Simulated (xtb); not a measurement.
xtb input (GFN-FF):

```bash
xtb mol.xyz --gfnff --opt tight --chrg 0 --uhf 0
```
mol.xyz:
```
3

Al    -0.00000000    -0.00000000    -1.16094063
O     -0.00000000    -0.00000000    -2.75812979
Br     0.00000000     0.00000000     1.06163619
```

Output:

```
           -------------------------------------------------
          |                Calculation Setup                |
           -------------------------------------------------

          ==================== Thresholds ====================
          CN  :   150.00000
          rep :   500.00000
          disp:  2500.00000
          HB1 :   250.00000
          HB2 :   450.00000

          Pauling EN used:
          Z : 8  EN :  3.44
          Z :13  EN :  1.61
          Z :35  EN :  2.96
          electric field strengths (au): 0.000

           -------------------------------------------------
          |           Force Field Initialization            |
           -------------------------------------------------

          distances ...
          ----------------------------------------
          generating topology and atomic info file ...
          pair mat ...
          computing topology distances matrix with Floyd-Warshall algo ...
          making topology EEQ charges ...
          #fragments for EEQ constrain: 1
          ----------------------------------------
          generating topology and atomic info file ...
          pair mat ...
          computing topology distances matrix with Floyd-Warshall algo ...
          making topology EEQ charges ...
          #fragments for EEQ constrain: 1
          rings ...
          # BATM   0
          # H in HB   0
          doing iterative Hueckel for 1 subsystem(s) ...

  atom   neighbors  erfCN metchar sp-hybrid imet pi  qest     coordinates
    1  Al      2    1.92   0.01         1    1    0   0.298   -0.000000   -0.000000   -2.193860
    2  O       1    0.98   0.00         2    0    0  -0.341   -0.000000   -0.000000   -5.212110
    3  Br      1    0.98   0.00         0    0    0   0.043    0.000000    0.000000    2.006202

          #atoms :   3
          #bonds :   2
          #angl  :   1
          #tors  :   0
          #nmol  :   1
          #optfrag :   1
           -------------------------------------------------
          |                   G F N - F F                   |
          |          A general generic force-field          |
          |                  Version 1.0.3                  |
           -------------------------------------------------
          Number of HB bonds (bound hydrogen)     0
          Number of HB bonds (unbound hydrogen)   0
          Number of XB bonds                      0

 E+G (total)                   0 d,  0 h,  0 min,  0.000 sec
[...]
     iter. time                 ...        0 min,  0.000 sec
 * total energy  :    -0.1969963 Eh     change       -0.4807179E-06 Eh
   gradient norm :     0.0000134 Eh/α   predicted    -0.3207125E-06 ( -33.28%)
   displ. norm   :     0.0001377 α      lambda       -0.2034848E-08
   maximum displ.:     0.0001377 α      in ANC's #3, #4, #1, ...

   *** GEOMETRY OPTIMIZATION CONVERGED AFTER 6 ITERATIONS ***

------------------------------------------------------------------------
 total energy gain   :        -0.0049936 Eh       -3.1335 kcal/mol
 total RMSD          :         0.1606919 a0        0.0850 Å
 total power (kW/mol):        -2.1851262 (step)********** (real)
------------------------------------------------------------------------

 ANCopt (total)                0 d,  0 h,  0 min,  0.001 sec
 optimizer setup                ...        0 min,  0.000 sec (  8.973%)
 model hessian                  ...        0 min,  0.000 sec (  1.748%)
 ANC generation                 ...        0 min,  0.000 sec ( 10.956%)
 coordinate transformation      ...        0 min,  0.000 sec (  2.590%)
 single point calculation       ...        0 min,  0.000 sec ( 18.601%)
 optimization log               ...        0 min,  0.000 sec ( 15.185%)
 hessian update                 ...        0 min,  0.000 sec (  1.621%)
 rational function              ...        0 min,  0.000 sec ( 16.486%)

================
 final structure:
================
3
 xtb: 6.7.1
Al          -0.00000000000000        0.00000000000000       -1.18706860866682
O            0.00000000000000       -0.00000000000000       -2.84672353005363
Br          -0.00000000000000        0.00000000000000        1.17635790872045

 Bond Distances (Angstroems)
 ---------------------------
Al1-O2=1.6597        Al1-Br3=2.3634       O2-Al1=1.6597        Br3-Al1=2.3634
 Al O  Rav=1.6597 sigma=0.0000  Rmin=1.6597  Rmax=1.6597     1
 Br Al Rav=2.3634 sigma=0.0000  Rmin=2.3634  Rmax=2.3634     1

 selected bond angles (degree)
 --------------------
Br3-Al1-O2=180.00

 selected dihedral angles (degree)
 ---------------------------------

           -------------------------------------------------
          |                Final Singlepoint                |
           -------------------------------------------------
         :::::::::::::::::::::::::::::::::::::::::::::::::::::
         ::                     SUMMARY                     ::
         :::::::::::::::::::::::::::::::::::::::::::::::::::::
         :: total energy              -0.196996271168 Eh    ::
         :: gradient norm              0.000013400531 Eh/a0 ::
         ::.................................................::
         :: bond energy               -0.143265432280 Eh    ::
         :: angle energy               0.000000000000 Eh    ::
         :: torsion energy             0.000000000000 Eh    ::
         :: repulsion energy           0.016071913362 Eh    ::
         :: electrostat energy        -0.068769098759 Eh    ::
         :: dispersion energy         -0.001033653491 Eh    ::
         :: HB energy                  0.000000000000 Eh    ::
         :: XB energy                  0.000000000000 Eh    ::
         :: bonded atm energy          0.000000000000 Eh    ::
         :: external energy            0.000000000000 Eh    ::
         :: add. restraining           0.000000000000 Eh    ::
         :: total charge              -0.000000000000 e     ::
         :::::::::::::::::::::::::::::::::::::::::::::::::::::

           -------------------------------------------------
          |                Property Printout                |
           -------------------------------------------------

molecular dipole:
                 x           y           z       tot (Debye)
 q only:       -0.000       0.000       1.225       3.113
           -------------------------------------------------
          |                Geometry Summary                 |
           -------------------------------------------------

      molecular mass/u    :      122.8844712
   center of mass at/Å    :       -0.0000000       0.0000000       0.1336241
  moments of inertia/u·Å² :        0.9971150E-32   0.2760549E+03   0.2760549E+03
rotational constants/cm⁻¹ :        0.1690641E+34   0.6106623E-01   0.6106623E-01

 * 1 selected distances

     #   Z          #   Z                                           value/Å
     1  13 Al       3  35 Br                                      2.3634267 (max)

 * 1 distinct bonds (by element types)

   Z      Z             #   av. dist./Å        max./Å        min./Å
  13 Al  35 Br          1     2.3634267     2.3634267     2.3634267

optimized geometry written to: xtbopt.xyz

           -------------------------------------------------
          | TOTAL ENERGY               -0.196996271168 Eh   |
          | GRADIENT NORM               0.000013400531 Eh/α |
           -------------------------------------------------
########################################################################
[WARNING] Runtime exception occurred
-1- gfnff_setup: Could not read topology file.
########################################################################

------------------------------------------------------------------------
------------------------------------------------------------------------
 total:
 SCF:
 ANC optimizer:
Note: The following floating-point exceptions are signalling: IEEE_UNDERFLOW_FLAG IEEE_DENORMAL
normal termination of xtb
```
